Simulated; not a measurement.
Correlation energies from several functionals, in hartree. Species: Ge2+ [Ar] 3d10 4s2; Tb42+ [Ar] 3d5; Bi [Hg] 6p3; Ag+ [Kr] 4d10; No [Rn] 5f14 7s2. All-electron calculation, non-relativistic Kohn-Sham, PBE, spin-polarised, spherical densities, point nucleus. Program: a radial shooting solver on a logarithmic mesh with Libxc functionals. Every spin shell is full or empty, so the densities are truly spherical. Functionals are evaluated on that one density, not self-consistently.

functional,Ge2+,Tb42+,Bi,Ag+,No
PW92,-2.7678,-2.8181,-8.6277,-4.4112,-10.973
VWN5,-2.7808,-2.8277,-8.6630,-4.4307,-11.016
Wigner,-1.6037,-1.1921,-4.4164,-2.4688,-5.5276
Chachiyo,-2.7273,-2.7822,-8.5332,-4.3520,-10.863
PBE,-1.4557,-1.2129,-5.0916,-2.4568,-6.6148
PBEsol,-1.6685,-1.4126,-5.6973,-2.7794,-7.3622
LYP,-1.4786,-1.2164,-4.4765,-2.3445,-5.6506
P86,-1.6563,-1.6430,-5.7220,-2.7783,-7.4052
AM05,-2.5521,-2.6051,-8.1365,-4.1064,-10.394
OP (B88),-1.4266,-1.2163,-4.3855,-2.2817,-5.5653
revTPSS,-1.4820,-1.2281,-5.1309,-2.4879,-6.6612
SCAN,-1.4709,-1.2125,-5.1222,-2.4497,-6.6891
B95,-1.7616,-1.7787,-6.3091,-2.9810,-8.2706
Tao-Mo,-1.3911,-1.1606,-4.9765,-2.3718,-6.4960

Run times: 5 timed runs behind this needed 0.19 to 0.52 s of wall time each (median 0.3 s), on one thread of Arm Neoverse N1. The hosts were shared, so the times are rough.
